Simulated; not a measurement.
Results of a calculation; reference values are marked as such.
The livermorium ion Lv0.5+, 115.5 electrons, occupied as [Rn] 5f14 6d10 7p(up 2, down 2) 7s(up 1, down 0.5) (fractional occupations, a model configuration).

Level of theory: scalar-relativistic Kohn-Sham, r2SCAN, spin-polarised, spherical densities, finite nucleus; meta-GGA in the generalised Kohn-Sham scheme; Fermi nuclear charge, rms radius 6.12 fm (estimated from 0.836 A^(1/3) + 0.57 fm) (a radial shooting solver on a logarithmic mesh with Libxc functionals).

Energy parts (eV):
total: -1405511.27
kinetic: 1924745.08
electron-nucleus: -3802552.67
Hartree: 492149.22
exchange-correlation: -19852.90

Orbitals (lengths in bohr, moments of r in powers of bohr; <r^-3> diverges for s and p1/2; r(max) is where P^2 peaks; r(90%) holds 90 % of the orbital's charge):
orbital,occ.,eigenvalue (eV),<1/r>,r(max),<r^-3>,r(90%)
1s up,1,-212209.6,206.4,0.004745,-,0.0176
1s down,1,-212209.6,206.4,0.004745,-,0.0176
2s up,1,-44061.24,48.70,0.03185,-,0.0611
2s down,1,-44061.23,48.70,0.03185,-,0.0611
2p up,3,-32182.57,32.97,0.03032,138400,0.0654
2p down,3,-32182.57,32.97,0.03032,138400,0.0654
3s up,1,-11947.23,17.14,0.09299,-,0.149
3s down,1,-11947.21,17.14,0.09299,-,0.149
3p up,3,-8789.293,12.94,0.1029,37080,0.168
3p down,3,-8789.282,12.94,0.1029,37080,0.168
3d up,5,-7012.699,11.53,0.08575,3061,0.160
3d down,5,-7012.689,11.53,0.08575,3061,0.160
4s up,1,-3497.514,7.450,0.2066,-,0.307
4s down,1,-3497.493,7.450,0.2066,-,0.307
4p up,3,-2476.239,5.914,0.2345,10960,0.352
4p down,3,-2476.216,5.914,0.2345,10960,0.352
4d up,5,-1798.866,5.261,0.2377,858.1,0.372
4d down,5,-1798.842,5.261,0.2377,858.1,0.372
4f up,7,-1190.217,4.880,0.2000,200.8,0.363
4f down,7,-1190.196,4.880,0.2000,200.8,0.363
5s up,1,-952.1344,3.524,0.4110,-,0.594
5s down,1,-952.1107,3.524,0.4110,-,0.594
5p up,3,-611.5703,2.836,0.4753,3181,0.696
5p down,3,-611.5434,2.837,0.4752,3182,0.696
5d up,5,-360.6826,2.434,0.5210,224.5,0.794
5d down,5,-360.6413,2.434,0.5210,224.5,0.794
6s up,1,-198.5208,1.646,0.8018,-,1.18
6s down,1,-198.4848,1.646,0.8019,-,1.18
5f up,7,-132.8207,2.020,0.5653,40.60,0.955
5f down,7,-132.7738,2.021,0.5652,40.61,0.955
6p up,3,-101.5235,1.259,0.9747,701.1,1.49
6p down,3,-101.4731,1.260,0.9746,702.2,1.49
6d up,5,-32.1863,0.9251,1.213,33.62,2.05
6d down,5,-31.9039,0.9290,1.210,33.97,2.04
7s up,1,-26.9611,0.6676,1.736,-,2.79
7s down,0.5,-26.2367,0.6668,1.734,-,2.81
7p up,2,-9.2522,0.4416,2.426,77.85,4.19
7p down,2,-8.9515,0.4323,2.459,72.70,4.27

The highest occupied level is 7p down at -8.951 eV. Summed over all electrons, <r^2> = 89.62 bohr^2, which gives a Langevin (diamagnetic) susceptibility term of -71 x 10^-6 cm^3/mol.

Timing: the calculation behind this needed 0.32 s (wall time) on one thread (processor not recorded).
